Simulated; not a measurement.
Correlation energies from several functionals, in hartree. Species: Mc [Rn] 5f14 6d10 7s2 7p3; Am+ [Rn] 5f7 7s1; Rf4+ [Rn] 5f14. All-electron calculation, non-relativistic Kohn-Sham, exchange-only B88, spin-polarised, spherical densities, point nucleus. Program: a radial shooting solver on a logarithmic mesh with Libxc functionals. Every spin shell is full or empty, so the densities are truly spherical. Functionals are evaluated on that one density, not self-consistently.

| functional | Mc | Am+ | Rf4+ |
|---|---|---|---|
| PW92 | -12.515 | -9.9773 | -11.042 |
| VWN5 | -12.562 | -10.017 | -11.085 |
| PZ | -12.532 | -9.9808 | -11.057 |
| Chachiyo | -12.392 | -9.8667 | -10.935 |
| PBE | -7.6150 | -5.9474 | -6.6517 |
| PBEsol | -8.4574 | -6.6364 | -7.3969 |
| PW91 | -8.1333 | -6.3707 | -7.1164 |
| AM05 | -11.882 | -9.4368 | -10.469 |
| OP (B88) | -6.3036 | -5.0425 | -5.5854 |
| TPSS | -7.6069 | -5.9431 | -6.6483 |
| revTPSS | -7.6597 | -5.9882 | -6.6913 |
| SCAN | -7.6669 | -6.0111 | -6.7076 |
| r2SCAN | -7.6688 | -6.0227 | -6.7070 |
| B95 | -9.5371 | -7.4307 | -8.3540 |

Run times: 3 timed runs behind this took 0.46 to 0.54 s of wall time each, on one thread (processor not recorded).
